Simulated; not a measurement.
All-electron atom: W V in [Xe] 4f14 5d2.

All-electron calculation, scalar-relativistic Kohn-Sham, BP86, spin-polarised, spherical densities, point nucleus; open shells are filled with parallel spins first (spin-orbit coupling, left out, can overturn this in heavy ions). Program: a radial shooting solver on a logarithmic mesh with Libxc functionals.

Energy parts (hartree):
| part | energy |
|---|---|
| total | -16141.3210 |
| kinetic | 17789.3150 |
| electron-nucleus | -39799.6128 |
| Hartree | 6192.4172 |
| exchange-correlation | -323.4403 |

Orbitals (lengths in bohr, moments of r in powers of bohr; r(max) is where P^2 peaks; r(90%) holds 90 % of the orbital's charge):
[
 {"orbital": "1s down", "occ.": "1", "eigenvalue (hartree)": "-2555.953", "r(max)": "0.01145", "r(90%)": "0.0334"},
 {"orbital": "1s up", "occ.": "1", "eigenvalue (hartree)": "-2555.953", "r(max)": "0.01145", "r(90%)": "0.0334"},
 {"orbital": "2s up", "occ.": "1", "eigenvalue (hartree)": "-442.4741", "r(max)": "0.06566", "r(90%)": "0.120"},
 {"orbital": "2s down", "occ.": "1", "eigenvalue (hartree)": "-442.4698", "r(max)": "0.06566", "r(90%)": "0.120"},
 {"orbital": "2p up", "occ.": "3", "eigenvalue (hartree)": "-387.1358", "r(max)": "0.05388", "r(90%)": "0.113"},
 {"orbital": "2p down", "occ.": "3", "eigenvalue (hartree)": "-387.1324", "r(max)": "0.05388", "r(90%)": "0.113"},
 {"orbital": "3s up", "occ.": "1", "eigenvalue (hartree)": "-103.1407", "r(max)": "0.1852", "r(90%)": "0.295"},
 {"orbital": "3s down", "occ.": "1", "eigenvalue (hartree)": "-103.1396", "r(max)": "0.1852", "r(90%)": "0.295"},
 {"orbital": "3p up", "occ.": "3", "eigenvalue (hartree)": "-86.75510", "r(max)": "0.1834", "r(90%)": "0.301"},
 {"orbital": "3p down", "occ.": "3", "eigenvalue (hartree)": "-86.75380", "r(max)": "0.1834", "r(90%)": "0.301"},
 {"orbital": "3d up", "occ.": "5", "eigenvalue (hartree)": "-67.91642", "r(max)": "0.1494", "r(90%)": "0.283"},
 {"orbital": "3d down", "occ.": "5", "eigenvalue (hartree)": "-67.91369", "r(max)": "0.1494", "r(90%)": "0.283"},
 {"orbital": "4s up", "occ.": "1", "eigenvalue (hartree)": "-22.55013", "r(max)": "0.4205", "r(90%)": "0.645"},
 {"orbital": "4s down", "occ.": "1", "eigenvalue (hartree)": "-22.54641", "r(max)": "0.4205", "r(90%)": "0.645"},
 {"orbital": "4p up", "occ.": "3", "eigenvalue (hartree)": "-17.17620", "r(max)": "0.4411", "r(90%)": "0.695"},
 {"orbital": "4p down", "occ.": "3", "eigenvalue (hartree)": "-17.17274", "r(max)": "0.4411", "r(90%)": "0.695"},
 {"orbital": "4d up", "occ.": "5", "eigenvalue (hartree)": "-10.36767", "r(max)": "0.4521", "r(90%)": "0.767"},
 {"orbital": "4d down", "occ.": "5", "eigenvalue (hartree)": "-10.36350", "r(max)": "0.4522", "r(90%)": "0.766"},
 {"orbital": "5s up", "occ.": "1", "eigenvalue (hartree)": "-4.51017", "r(max)": "0.9614", "r(90%)": "1.52"},
 {"orbital": "5s down", "occ.": "1", "eigenvalue (hartree)": "-4.47111", "r(max)": "0.9588", "r(90%)": "1.51"},
 {"orbital": "5p up", "occ.": "3", "eigenvalue (hartree)": "-3.17362", "r(max)": "1.087", "r(90%)": "1.78"},
 {"orbital": "5p down", "occ.": "3", "eigenvalue (hartree)": "-3.12193", "r(max)": "1.082", "r(90%)": "1.77"},
 {"orbital": "4f up", "occ.": "7", "eigenvalue (hartree)": "-2.82575", "r(max)": "0.4286", "r(90%)": "1.00"},
 {"orbital": "4f down", "occ.": "7", "eigenvalue (hartree)": "-2.81664", "r(max)": "0.4285", "r(90%)": "0.998"},
 {"orbital": "5d up", "occ.": "2", "eigenvalue (hartree)": "-1.63089", "r(max)": "1.402", "r(90%)": "2.47"},
 {"orbital": "5d down", "occ.": "0", "eigenvalue (hartree)": "-1.56496", "r(max)": "1.392", "r(90%)": "2.48"},
 {"orbital": "6s up", "occ.": "0", "eigenvalue (hartree)": "-1.42018", "r(max)": "2.251", "r(90%)": "3.42"},
 {"orbital": "6s down", "occ.": "0", "eigenvalue (hartree)": "-1.36757", "r(max)": "2.270", "r(90%)": "3.49"},
 {"orbital": "6p up", "occ.": "0", "eigenvalue (hartree)": "-1.08745", "r(max)": "2.655", "r(90%)": "4.07"},
 {"orbital": "5f up", "occ.": "0", "eigenvalue (hartree)": "-0.63741", "r(max)": "2.849", "r(90%)": "5.02"}
]

The highest occupied level is 5d up at -44.379 eV. Summed over all electrons, <r^2> = 31.12 bohr^2, which gives a Langevin (diamagnetic) susceptibility term of -24.7 x 10^-6 cm^3/mol. Spin moment in Bohr magnetons: 2.

Timing: the run behind this needed 0.34 s of wall time on one thread (processor not recorded).
